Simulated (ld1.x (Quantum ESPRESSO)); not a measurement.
## Cutoff test, praseodymium (Pr), RRKJ

* Element: Pr
* Generator: ld1.x (Quantum ESPRESSO) 7.5
* Type: norm-conserving RRKJ (Kleinman–Bylander form)
* Functional: LDA (PZ)
* Relativity: scalar-relativistic
* Frozen core: [Kr]
* Valence charge: 23
* Reference configuration: 4d10 4f3 5s2 5p6 5d0 6s2 6p0
* Partial waves: 5p (bound): rc 2.65 bohr; 4d (bound): rc 0.95 bohr; 4f (bound): rc 1.15 bohr; 5s (bound): rc 2.00 bohr
* Local potential: the s channel
* Core correction: Bessel-smoothed model core, default radius (core density twice the valence density)
* rho0: 0.001

Occupied shells without a wave of their own: 6s. They enter only through the test configuration that unscreens the potential, and ld1.x also counts them in the model core charge.

The pseudo-atom Hamiltonian at the reference potential is diagonalised in spherical Bessel functions j_l(qr) that vanish at 20 bohr, with q² up to the cutoff. All-electron valence levels (Ry): 5p -1.5828, 6p -0.0948, 4d -8.1142, 5d -0.1586, 4f -0.1051, 5s -2.8760, 6s -0.2642.

Q: How do the lowest levels (Ry) of each channel move with the cutoff, and are there ghosts?

A:

```csv
cutoff (Ry),p #1,p #2,d #1,d #2,f #1,f #2,s #1,s #2,Σ f·Δε (mRy)
8,-1.5641,-0.0937,-0.4171,0.0308,0.0905,0.1936,-2.7188,-0.2656,78019.5
18,-1.5827,-0.0959,-0.9022,0.0179,0.0905,0.1933,-2.8647,-0.2806,72735.4
35,-1.5828,-0.0963,-2.3507,-0.0162,0.0905,0.1933,-2.8731,-0.2817,58230.7
55,-1.5828,-0.0963,-5.7272,-0.0794,0.0905,0.1932,-2.8756,-0.2822,24460.0
90,-1.5828,-0.0963,-7.8373,-0.1054,0.0903,0.1909,-2.8760,-0.2822,3357.3
140,-1.5828,-0.0963,-8.1116,-0.1084,-0.0936,0.0911,-2.8760,-0.2822,63.1
230,-1.5828,-0.0963,-8.1143,-0.1084,-0.1052,0.0911,-2.8760,-0.2822,1.1
400,-1.5828,-0.0963,-8.1144,-0.1084,-0.1053,0.0911,-2.8760,-0.2822,0.0
```

Result: no extra level below or beside the all-electron valence levels (p, d, f, s tested); 10 mRy is reached at 160 Ry and 1 mRy at 300 Ry.

ld1.x takes every shell without a wave as core, so the model core holds the 6s electrons as well and exchange and correlation see them twice. This cancels in the reference configuration, but the file is broken for other ones, and its errors say nothing about a proper core correction. Its largest configuration-test error is -2258 meV.

Timing: the run behind this needed 4 s of wall time on one thread (processor not recorded).
